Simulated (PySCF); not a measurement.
Screening by computed properties: pick the candidate that meets the target.

Each SMILES stands for a single optimised conformer of the isolated species, non-relativistic unless stated; the electronic structure was computed with PySCF and density fitting.

The conformers computed, where there is a choice (atom-mapped SMILES and torsion angles):
- `[CH3:1][CH2:2][C@@H:3]1[CH2:4][O:5][C:6](=[O:7])[C:8](=[O:9])[O:10]1`: C1–C2–C3–C4 -68°
- `[CH3:1][N:2]([CH3:3])[c:4]1[cH:5][p:6][cH:7][p:8][cH:9]1`: C1–N2–C4–C5 18°
- `[CH2:1]=[C:2]1[CH2:3][C@:4]1([CH3:5])[c:6]1[cH:7][cH:8][cH:9][cH:10][cH:11]1`: C3–C4–C6–C7 128°

Question: Wanted: dipole moment between 2 D and 6 D (PBE0/pcSseg-1) and HOMO energy below -6.4 eV (PBE0/pcSseg-1), at GFN2-xTB geometries. Which candidate meets both?
A. `CN(C)C1=CP=CP=C1`
B. `c1([C@@]2(C)CC2=C)ccccc1`
C. `c1cc2c(cc1)[P@@H](C=C2)=O`
D. `CC[C@@H]1COC(=O)C(=O)O1`

Answer: C. Computed values:
```csv
species,dipole moment,HOMO energy
c1([C@@]2(C)CC2=C)ccccc1,0.49 D,-6.74 eV
CN(C)C1=CP=CP=C1,4.20 D,-6.09 eV
c1cc2c(cc1)[P@@H](C=C2)=O,4.56 D,-7.14 eV
CC[C@@H]1COC(=O)C(=O)O1,6.52 D,-8.17 eV
```

Cost: 4 timed runs behind this (PBE0/pcSseg-1 NMR shielding; inputs of 17 to 23 atoms) took 36 to 57 s of wall time each, on one thread of Arm Neoverse V1 (where recorded). Some hosts were shared with other jobs, which can slow a run.
